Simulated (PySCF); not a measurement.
The aim was a calculation of C2H5 (SMILES [CH2-]C), charge -1, singlet, at a GFN2-xTB geometry with PySCF with MP2/def2-SV(P).

PySCF was given this input:
```python
from pyscf import gto, scf, mp

mol = gto.Mole()
mol.atom = '''
C 
C  1 1.526193
H  1 1.139026 2 106.080847
H  1 1.139026 3 102.607665 2 -111.092392
H  2 1.133778 1 118.732371 4 54.316768
H  2 1.102399 5 105.010768 1 -123.926728
H  2 1.102399 6 106.535383 5 111.058971
'''
mol.basis = 'def2-sv(p)'
mol.charge = -1
mol.spin = 1
mol.verbose = 4
mol.build()

mf = scf.RHF(mol)
mf.kernel()

pt = mp.MP2(mf)
pt.kernel()
print('E(MP2) = %.10f' % pt.e_tot)
```

What the program printed (banner, timings and long lists left out):

```
Traceback (most recent call last):
  File "input.py", line 17, in <module>
  File "site-packages/pyscf/gto/mole.py", line 2604, in build
  File "site-packages/pyscf/gto/mole.py", line 2392, in nelec
RuntimeError: Electron number 18 and spin 1 are not consistent
Note mol.spin = 2S = Nalpha - Nbeta, not 2S+1
```

### Question
Find the mistake and give the fix.

### Answer
spin was given the multiplicity 2S+1, but PySCF reads 2S. The program stops before any SCF cycle: `RuntimeError: Electron number 18 and spin 1 are not consistent`. Mend: spin=0.
```diff
 mol.charge = -1
-mol.spin = 1
+mol.spin = 0
 mol.build()
```
The mended run converges to -78.71280 Eh.
